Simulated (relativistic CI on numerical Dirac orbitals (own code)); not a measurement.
Method of calculation: Dirac-Coulomb-Breit CI, KLI orbitals optimised for each configuration, model QED (radiative potential, 1s self-energy scaled to tabulated hydrogen-like ionisation energies), unscaled Slater integrals (own radial code, finite nucleus).

The strongest absorption lines from the ground level of an ion, among the configurations computed and to levels below about 704 eV (vacuum wavelength in Å, gf): 33.679 (10), 33.922 (5.9), 34.475 (0.28), 35.491 (1.9), 35.739 (6.5), 41.111 (0.32), 41.450 (0.69), 42.137 (0.28).

Which ion is it?
A. Cm L
B. Hg XXXIV
C. Ra XL
D. Ra XLII

D. Ra XLII has 47 electrons and the ground level 4s2 4p6 4d10 4f 2F°_5/2; the strongest line goes to 4s2 4p6 4d9 4f2 2F_5/2. The pattern of lines fixes the number of electrons, and along that sequence the line energies rise steadily with the charge (about as its square where n changes within one kind of shell, about linearly where n is kept but much faster in heavy ions where fine structure, which grows about as Z⁴, sets the gap, and irregularly where shells cross), which fixes Z. Configurations outside the model, such as inner-shell arrays, can give stronger lines. At this charge energies of transitions that change n are usually good to better than 1 %, and those within a shell (Δn = 0) to a few per cent.

LS names give the leading component of a level, which can be under half, so a name can repeat, a term be missing and a line seem to break the LS rules.

Time and hardware: the calculation behind this took 1.6 s of wall time on one thread (processor not recorded).
